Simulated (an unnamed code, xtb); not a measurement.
# Relative energy of two isomers of C4H7BOSi

Structure X: `BC1=C[Si@@H](O)C=C1`, a singlet. Structure Y: `BC1=CC=C[Si@@H]1O`, a singlet. Both are isolated molecules in the gas phase, relaxed with PBE0-D3(BJ)/def2-SVP; the shapes shown needn't be the lowest conformers.

X (Å):

```yaml
atoms:
  - { symbol: C, position_ang: [-0.6411, -0.5126, 0.7974] }
  - { symbol: C, position_ang: [-0.9966, 0.3103, -0.2300] }
  - { symbol: C, position_ang: [0.9988, -1.4283, -0.7688] }
  - { symbol: C, position_ang: [0.4628, -1.4698, 0.4668] }
  - { symbol: B, position_ang: [-1.3384, -0.4384, 2.1765] }
  - { symbol: O, position_ang: [0.8585, 1.1707, -2.3340] }
  - { symbol: Si, position_ang: [0.0379, -0.1473, -1.7323] }
  - { symbol: H, position_ang: [-2.2105, 0.3798, 2.3548] }
  - { symbol: H, position_ang: [-1.0271, -1.1840, 3.0781] }
  - { symbol: H, position_ang: [-1.7880, 1.0550, -0.1126] }
  - { symbol: H, position_ang: [-0.7814, -0.7716, -2.8206] }
  - { symbol: H, position_ang: [1.2582, 1.0801, -3.2031] }
  - { symbol: H, position_ang: [1.7990, -2.1055, -1.0754] }
  - { symbol: H, position_ang: [0.7937, -2.1708, 1.2421] }
```

Y (Å):

```xyz
14

C    -0.4128   -0.9707    0.4589
C     0.3528   -1.6288   -0.4631
C     0.6895   -0.9423   -1.7248
C     0.2020    0.3099   -1.8687
B    -0.8071   -1.6222    1.7881
O    -0.4580    2.0594    0.5071
Si   -0.8403    0.6774   -0.3386
H    -1.5393   -1.0712    2.5797
H    -0.3709   -2.7208    2.0641
H     0.7160   -2.6511   -0.2931
H     1.3014   -1.4534   -2.4764
H     0.3938    0.9036   -2.7659
H    -2.2804    0.8268   -0.6825
H     0.4145    2.0867    0.9104
```

Energies in hartree; the thermal terms are from GFN2-xTB frequencies at re-optimised GFN2-xTB minima (ideal gas, soft modes damped towards free rotors, one conformer each, 298.15 K, 1 atm) and include the zero-point energy:

```
                              X           Y
E, CCSD(T)/def2-SVP  −544.705213  −544.712454
    E, MP2/def2-SVP  −544.610638  −544.618856
  E, MP2/def2-TZVPP  −545.217409  −545.225520
  zero-point energy     0.095655     0.095507
       H(298 K) − E     0.105217     0.105144
       G(298 K) − E     0.062955     0.062790
```

Problem. Correct the CCSD(T) difference for the basis set by the MP2 change, then work out ΔE, ΔE₀, ΔH and ΔG for X → Y in kcal/mol (1 Eh = 627.51 kcal/mol) and the equilibrium ratio [Y]/[X].

Solution. 1. Differences Y − X: CCSD(T) −0.007241, MP2 in the small set −0.008218, MP2 in the large set −0.008111 Eh.
2. ΔE = −0.007241 + (−0.008111 − (−0.008218)) = −0.007134 Eh = −4.48 kcal/mol.
3. ΔE₀ = ΔE + ΔZPE = −0.007134 + (−0.000148) Eh = −4.57 kcal/mol.
4. ΔH = ΔE + (−0.000073) Eh = −4.52 kcal/mol.
5. ΔG = ΔE + (−0.000165) Eh = −4.58 kcal/mol, so ΔS = (ΔH − ΔG)/T = +0.8 J/(mol K).
6. kT = 0.9442 mEh, so K = [Y]/[X] = exp(−ΔG/kT) = exp(+7.73) ≈ 2.3 × 10^3.

Structure Y is favoured at this temperature. An error of 1 kcal/mol in ΔG would change K by a factor of 5.4. HF/STO-3G gave ΔE the other sign. Mirror images and further conformers aren't counted.

As drawn, both hold the same kinds of bond in the same numbers.

Other levels gave ΔE = −4.4 (GFN2-xTB); +1.2 (HF/STO-3G, GFN2-xTB geometries); −2.4 (r2SCAN-D4/def2-SVP, GFN2-xTB geometries); −5.7 (PBE0-D3(BJ)/def2-SVP); −4.8 (HF/def2-SVP); −5.2 (MP2/def2-SVP); −4.5 (CCSD(T)/def2-SVP) kcal/mol. The correlated steps freeze 11 core orbitals. Programs: unnamed code, xtb 6.7.1.

Wall-clock times with 14 atoms in the input: unnamed code (10 runs), 0.28 to 65 s each. They ran on 2 threads of Intel Xeon Platinum 8488C (Sapphire Rapids). The times give a sense of scale. The hosts were shared, so the times are rough. The unnamed code was a development build.
